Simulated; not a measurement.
Coulomb parameter of the 5f shell of the fermium ion Fm+ in the model configuration [Rn] 5f11.5 7s1.5, as a second difference U = [E(n + 0.25) + E(n - 0.25) - 2 E(n)] / (0.25)^2 with all orbitals relaxed. "Bare": the charge of the atom changes with n. "Screened": the 7s shell takes up the change at fixed total charge, which measures U(5f,5f) + U(7s,7s) - 2 U(5f,7s). Calculated with a radial shooting solver on a logarithmic mesh with Libxc functionals: Dirac Kohn-Sham, PBEsol, spin-unpolarised, spherical densities, point nucleus; open shells are shared between the two j in proportion to 2j + 1.

case                  configuration  E - E(n) (eV)
start             [Rn] 5f11.5 7s1.5          0.000
bare +0.25       [Rn] 5f11.75 7s1.5         -3.208
bare -0.25       [Rn] 5f11.25 7s1.5          4.045
screened +0.25  [Rn] 5f11.75 7s1.25         -0.899
screened -0.25  [Rn] 5f11.25 7s1.75          1.168

U(bare) = 13.386 eV, U(screened by 7s) = 4.308 eV.

Timing: 5 timed runs behind this took 0.17 to 0.18 s of wall time each (median 0.18 s), on one thread (processor not recorded).
